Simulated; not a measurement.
Reactions of ethanol, C₂H₆O.

Gas-phase electronic energies from the program, PBE0-D4/def2-TZVP geometries. CCSD(T)/CBS is the MP2 limit (def2-TZVPP, def2-QZVPP) plus CCSD(T) − MP2 in def2-TZVPP, frozen cores. This one scheme is used for every species, atoms too. DFT in def2-TZVPP. B3LYP here is the variant with VWN-RPA as its local correlation; programs differ in this. Open shells (•) are unrestricted, without spin–orbit coupling. Spin–orbit coupling would lower the free atoms: a little for F. Bonds to Br are less sure, by a few kJ/mol each and by 10 to 20 or more in all where they break to atoms, as the def2 sets lack core-valence functions. Scalar relativity is left out up to krypton. Each species was taken in one conformer, which may not be the lowest.

```json
{"reaction": "ethanol + F• → `CC[O]`• + H–F", "MP2/CBS(def2) (kJ/mol)": "-115", "PBE0-D4 (kJ/mol)": "-124", "B3LYP-D4 (kJ/mol)": "-128"}
{"reaction": "ethanol + `C[SiH2]Cl` → `OCC[SiH2]Cl` + CH₄", "MP2/CBS(def2) (kJ/mol)": "0", "PBE0-D4 (kJ/mol)": "1", "B3LYP-D4 (kJ/mol)": "0"}
{"reaction": "ethanol + H• → `CC[O]`• + H₂", "MP2/CBS(def2) (kJ/mol)": "58", "PBE0-D4 (kJ/mol)": "9", "B3LYP-D4 (kJ/mol)": "-11"}
{"reaction": "ethanol + `CCBS` → `CCBSC` + CH₃OH", "MP2/CBS(def2) (kJ/mol)": "17", "PBE0-D4 (kJ/mol)": "19", "B3LYP-D4 (kJ/mol)": "18"}
{"reaction": "ethanol + `[SiH3]NP` → `CCN([SiH3])P` + H₂O", "MP2/CBS(def2) (kJ/mol)": "-30", "PBE0-D4 (kJ/mol)": "-17", "B3LYP-D4 (kJ/mol)": "-15"}
{"reaction": "ethanol + `[SiH3]SS` → `CCSS[SiH3]` + H₂O", "MP2/CBS(def2) (kJ/mol)": "-73", "PBE0-D4 (kJ/mol)": "-56", "B3LYP-D4 (kJ/mol)": "-52"}
{"reaction": "ethanol + `CB(S)Br` → `CSB(C)Br` + CH₃OH", "MP2/CBS(def2) (kJ/mol)": "8", "PBE0-D4 (kJ/mol)": "12", "B3LYP-D4 (kJ/mol)": "11"}
{"reaction": "ethanol + CH₃OH → `COCO` + CH₄", "MP2/CBS(def2) (kJ/mol)": "-5", "PBE0-D4 (kJ/mol)": "-10", "B3LYP-D4 (kJ/mol)": "-14"}
{"reaction": "ethanol + `F[C](F)F`• → `CC[O]`• + trifluoromethane", "MP2/CBS(def2) (kJ/mol)": "25", "PBE0-D4 (kJ/mol)": "-7", "B3LYP-D4 (kJ/mol)": "-11"}
```

**Question.** Give the CCSD(T)/CBS values in the same order. (Estimate.)

**Answer.** The calculation gave: -118, 1, 17, 20, -23, -61, 12, -7, -1 kJ/mol.

Largest T1 diagnostic: 0.018, for `CC[O]`•.

Wall-clock times of runs on species here (2 to 15 atoms): PBE0-D4/def2-TZVPP single point (20 runs), 0.05 to 14 s each on 2 to 4 threads, plus one NVIDIA H100 GPU for one of the runs; CCSD(T)/def2-TZVPP single point (20 runs), 0.1 s to 7 min each on 2 to 4 threads, plus one NVIDIA H100 GPU for 4 of the runs; PBE0-D4/def2-TZVP relaxation (20 runs), 0.15 s to 2.6 min each on 2 to 4 threads, plus one NVIDIA H100 GPU for 2 of the runs; PBE0-D4/def2-TZVP vibrational analysis (16 runs), 0.15 s to 9.5 min each on 2 to 4 threads, plus one NVIDIA H100 GPU for one of the runs. They ran on various AMD EPYC, Arm Neoverse and Intel Xeon processors (where recorded). Some hosts and some GPUs were shared, and the program was a development build.
